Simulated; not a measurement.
**Nudged elastic band run: CH₆BFO**

Input:

```yaml
crystal:
  periodic: [false, false, false]
  atoms:
    - { symbol: B, position_ang: [-0.068652, -0.493782, -0.016671] }
    - { symbol: O, position_ang: [-0.465166, 0.202658, 1.106802] }
    - { symbol: H, position_ang: [-1.249513, -0.168117, 1.549256] }
    - { symbol: C, position_ang: [1.179854, 0.014295, -0.803272] }
    - { symbol: H, position_ang: [1.950707, -0.785522, -0.852595] }
    - { symbol: H, position_ang: [0.907279, 0.222728, -1.860794] }
    - { symbol: H, position_ang: [1.616772, 0.923657, -0.346304] }
    - { symbol: H, position_ang: [-0.725369, -1.47702, -0.329708] }
    - { symbol: F, position_ang: [1.08574, 2.297241, 1.536593] }
    - { symbol: H, position_ang: [0.456548, 1.585962, 1.503994] }
basis:
  gaussian: { orbitals: def2-SVP }
hamiltonian:
  xc: pbe
neb:
  order_check: false
  images: 7
  f_tol: 0.5
  max_iterations: 60
  final_atoms:
    - { symbol: B, position_ang: [-0.04007439, 0.40992812, -0.11067637] }
    - { symbol: O, position_ang: [0.17282024, -0.01179201, 1.65368439] }
    - { symbol: H, position_ang: [-0.70195673, -0.37943848, 1.89087247] }
    - { symbol: C, position_ang: [1.35057957, 0.04619006, -0.77943398] }
    - { symbol: H, position_ang: [1.6059179, -1.02836065, -0.67639919] }
    - { symbol: H, position_ang: [1.30069671, 0.26135534, -1.86871797] }
    - { symbol: H, position_ang: [2.1918445, 0.64549696, -0.37016858] }
    - { symbol: H, position_ang: [-1.0384154, -0.28100759, -0.33468407] }
    - { symbol: F, position_ang: [-0.32002403, 1.76291043, 0.05741473] }
    - { symbol: H, position_ang: [0.16681163, 0.89681781, 2.02540958] }
  initial_path:
    images:
      - { positions_ang: [[-0.068652, -0.493782, -0.016671], [-0.465166, 0.202658, 1.106802], [-1.249513, -0.168117, 1.549256], [1.179854, 0.014295, -0.803272], [1.950707, -0.785522, -0.852595], [0.907279, 0.222728, -1.860794], [1.616772, 0.923657, -0.346304], [-0.725369, -1.47702, -0.329708], [1.08574, 2.297241, 1.536593], [0.456548, 1.585962, 1.503994]] }
      - { positions_ang: [[-0.0436947, -0.387839, -0.00378796], [-0.3389771, 0.18322124, 1.27610496], [-1.14390844, -0.1824142, 1.70354196], [1.23552978, 0.01294855, -0.79882653], [1.92720304, -0.83967492, -0.85101169], [0.98054527, 0.263367, -1.84807578], [1.73844612, 0.86732132, -0.32728214], [-0.79263547, -1.17288862, -0.38169826], [0.79382011, 2.10047017, 1.24576554], [0.33187137, 1.47758846, 1.47257089]] }
      - { positions_ang: [[-0.0187374, -0.281896, 0.00909508], [-0.21278819, 0.16378449, 1.44540792], [-1.03830387, -0.1967114, 1.85782792], [1.29120556, 0.01160209, -0.79438106], [1.90369909, -0.89382785, -0.84942838], [1.05381155, 0.30400599, -1.83535756], [1.86012025, 0.81098565, -0.30826028], [-0.85990193, -0.86875723, -0.43368851], [0.50190021, 1.90369934, 0.95493809], [0.20719475, 1.36921492, 1.44114778]] }
      - { positions_ang: [[0.00621989, -0.175953, 0.02197813], [-0.08659929, 0.14434773, 1.61471087], [-0.93269931, -0.2110086, 2.01211388], [1.34688134, 0.01025564, -0.78993558], [1.88019513, -0.94798077, -0.84784507], [1.12707782, 0.34464499, -1.82263935], [1.98179437, 0.75464997, -0.28923841], [-0.9271684, -0.56462585, -0.48567877], [0.20998032, 1.70692851, 0.66411063], [0.08251812, 1.26084138, 1.40972467]] }
      - { positions_ang: [[0.03117719, -0.07001, 0.03486117], [0.03958961, 0.12491098, 1.78401383], [-0.82709474, -0.2253058, 2.16639984], [1.40255712, 0.00890918, -0.78549011], [1.85669118, -1.00213369, -0.84626176], [1.20034409, 0.38528398, -1.80992113], [2.1034685, 0.69831429, -0.27021655], [-0.99443487, -0.26049447, -0.53766902], [-0.08193957, 1.51015768, 0.37328317], [-0.0421585, 1.15246784, 1.37830157]] }
      - { positions_ang: [[0.0133643, 0.04997453, -0.00152322], [0.07289727, 0.09073523, 1.75143147], [-0.79581024, -0.26383897, 2.097518], [1.38956273, 0.0182294, -0.78397608], [1.79399786, -1.00869043, -0.80379612], [1.22543224, 0.35430182, -1.82462034], [2.1255625, 0.68510996, -0.29520456], [-1.00543, -0.26562275, -0.48692278], [-0.14146069, 1.57334587, 0.29431606], [0.01008403, 1.08855533, 1.54007857]] }
      - { positions_ang: [[-0.0044486, 0.16995906, -0.0379076], [0.10620492, 0.05655948, 1.71884911], [-0.76452574, -0.30237214, 2.02863615], [1.37656834, 0.02754962, -0.78246205], [1.73130454, -1.01524717, -0.76133048], [1.2505204, 0.32331966, -1.83931955], [2.1476565, 0.67190563, -0.32019256], [-1.01642513, -0.27075103, -0.43617655], [-0.2009818, 1.63653406, 0.21534895], [0.06232656, 1.02464283, 1.70185558]] }
      - { positions_ang: [[-0.02226149, 0.28994359, -0.07429199], [0.13951258, 0.02238373, 1.68626675], [-0.73324123, -0.34090531, 1.95975431], [1.36357396, 0.03686984, -0.78094801], [1.66861122, -1.02180391, -0.71886483], [1.27560855, 0.2923375, -1.85401876], [2.1697505, 0.65870129, -0.34518057], [-1.02742026, -0.27587931, -0.38543031], [-0.26050292, 1.69972225, 0.13638184], [0.11456909, 0.96073032, 1.86363258]] }
      - { positions_ang: [[-0.04007439, 0.40992812, -0.11067637], [0.17282024, -0.01179201, 1.65368439], [-0.70195673, -0.37943848, 1.89087247], [1.35057957, 0.04619006, -0.77943398], [1.6059179, -1.02836065, -0.67639919], [1.30069671, 0.26135534, -1.86871797], [2.1918445, 0.64549696, -0.37016858], [-1.0384154, -0.28100759, -0.33468407], [-0.32002403, 1.76291043, 0.05741473], [0.16681163, 0.89681781, 2.02540958]] }
```

Command:

```bash
$ dft run input.yaml --threads 2 --pin off --max-ram 3072MiB --backend cpu --events-out ev --progress --plain --runs-dir out
```

Output, in part (warnings, iteration lines, the closing report on the highest movable image, with atoms numbered from 0):

```
NEB end point (image 0): max|allowed force component| = 1.042e-2 eV/Å (the criterion of neb.relax_end_points is 1.000e-1)
NEB end point (image 8): max|allowed force component| = 1.784e-2 eV/Å (the criterion of neb.relax_end_points is 1.000e-1)
NEB iter   1: max|band force component| = 1.555e1 eV/Å  barrier→ = 3.2312 eV  barrier← = 3.4374 eV  Δτ_max = 0.1974 Å  (229 SCF iters)
NEB iter   2: max|band force component| = 2.594e0 eV/Å  barrier→ = 1.0708 eV  barrier← = 1.2771 eV  Δτ_max = 0.1951 Å  (219 SCF iters)
NEB iter   3: max|band force component| = 1.543e0 eV/Å  barrier→ = 0.8191 eV  barrier← = 1.0253 eV  Δτ_max = 0.1978 Å  (203 SCF iters)
NEB iter   4: max|band force component| = 3.544e0 eV/Å  barrier→ = 1.1893 eV  barrier← = 1.3955 eV  Δτ_max = 0.0991 Å  (210 SCF iters)
NEB iter   5: max|band force component| = 1.842e0 eV/Å  barrier→ = 0.9646 eV  barrier← = 1.1708 eV  Δτ_max = 0.1021 Å  (198 SCF iters)
NEB iter   6: max|band force component| = 1.105e0 eV/Å  barrier→ = 0.7848 eV  barrier← = 0.9910 eV  Δτ_max = 0.1014 Å  (201 SCF iters)
NEB iter   7: max|band force component| = 1.853e0 eV/Å  barrier→ = 0.5889 eV  barrier← = 0.7951 eV  Δτ_max = 0.0500 Å  (206 SCF iters)
NEB iter   8: max|band force component| = 1.118e0 eV/Å  barrier→ = 0.4877 eV  barrier← = 0.6939 eV  Δτ_max = 0.0998 Å  (196 SCF iters)
NEB iter   9: max|band force component| = 1.135e0 eV/Å  barrier→ = 0.4365 eV  barrier← = 0.6427 eV  Δτ_max = 0.0499 Å  (205 SCF iters)
NEB iter  10: max|band force component| = 4.978e-1 eV/Å  barrier→ = 0.4549 eV  barrier← = 0.6611 eV  CI = image 6  Δτ_max = 0.0000 Å  (376 SCF iters)
Total energy: -6563.45348439 eV, -241.2024666827 hartree
Atom 0 at     0.012401     0.130743     0.066247 Å, force     0.025720     0.227946    -0.191331 eV/Å
Atom 1 at     0.144249    -0.001555     1.588115 Å, force     0.115719    -0.245651     0.116837 eV/Å
Atom 2 at    -0.672225    -0.390151     1.955232 Å, force     0.006743     0.073153     0.015713 eV/Å
Atom 3 at     1.362584     0.000651    -0.726630 Å, force     0.067974     0.026538    -0.004841 eV/Å
Atom 4 at     1.739023    -1.044034    -0.769638 Å, force    -0.106238    -0.006616     0.029935 eV/Å
Atom 5 at     1.218812     0.336678    -1.773615 Å, force     0.062154     0.013427    -0.022234 eV/Å
Atom 6 at     2.158838     0.621307    -0.266629 Å, force     0.049277    -0.009565    -0.034899 eV/Å
Atom 7 at    -1.044248    -0.312062    -0.353801 Å, force    -0.039565     0.068289     0.052573 eV/Å
Atom 8 at    -0.203078     1.799366     0.399706 Å, force    -0.074155    -0.248178    -0.307491 eV/Å
Atom 9 at    -0.028157     1.181157     1.368313 Å, force    -0.107629     0.100657     0.345739 eV/Å
Dipole moment:    -0.163459    -0.205696     0.370498 e Å
```

The run converged. The threshold of 0.5 eV/Å is loose, so the images may lie well off the minimum-energy path. The order of the stationary point at the top wasn't checked. The orbitals stay closed-shell, which can raise the energy where a bond breaks towards radicals; this wasn't checked here.

Final band (atoms are numbered from 1 in the order of the input):

```csv
image,path coordinate (Å),energy (kcal/mol),F9–H10 (Å),B1–F9 (Å),O2–H10 (Å)
0,0.00,0.0,0.95,3.40,1.71
1,0.55,0.4,0.95,3.33,1.71
2,1.10,1.1,0.95,3.19,1.72
3,1.64,1.8,0.95,2.99,1.74
4,2.19,2.2,0.95,2.67,1.75
5,2.73,5.6,0.97,2.19,1.56
6,3.21,10.5,1.16,1.72,1.22
7,3.70,-1.7,1.67,1.45,1.00
8,4.18,-4.8,2.20,1.39,0.98
```

The run took 99 s on 2 threads of Intel(R) Xeon(R) Platinum 8259CL CPU @ 2.50GHz (Skylake/Cascade Lake), on a shared host, peak memory 0.14 GiB.
